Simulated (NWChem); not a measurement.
Species: AlH4SO2F; SMILES of its parts S.[OH][Al]([OH])[F]

```xyz
9

Al     0.1067    -0.5897     0.1291
F     -1.0743    -0.7006    -1.0581
O     -0.4071    -0.4881     1.7659
H     -0.2953    -1.2084     2.3881
O      1.6432    -1.2544    -0.1968
H      1.9175    -1.5311    -1.0718
S      0.2086     1.9330     0.0530
H     -1.0060     1.9817    -0.5398
H     -0.3118     1.8141     1.2996
```
Atoms are numbered in this order, from 1.

All runs: NWChem. Pople sets run with spherical d functions. The geometry was optimised at PBE0/def2-SVP. Atomic charges in e: unrestrained fits to the electrostatic potential beside Mulliken populations; buried atoms are poorly determined by the fit.

For level Hartree-Fock/6-31G*:

```
Quantity      Value
------------  -----
ESP Al1        1.44
Mulliken Al1   1.47
Mulliken F2   -0.62
ESP O3        -0.99
Mulliken O3   -0.98
ESP O5        -0.96
Mulliken O5   -0.95
Mulliken S7   -0.24
```

Question: What are these values for level B3LYP/def2-SVP?

Answer: 
| Quantity | Result |
|---|---|
| ESP Al1 | 1.19 |
| Mulliken Al1 | 0.83 |
| Mulliken F2 | -0.42 |
| ESP O3 | -0.86 |
| Mulliken O3 | -0.50 |
| ESP O5 | -0.84 |
| Mulliken O5 | -0.47 |
| Mulliken S7 | -0.05 |
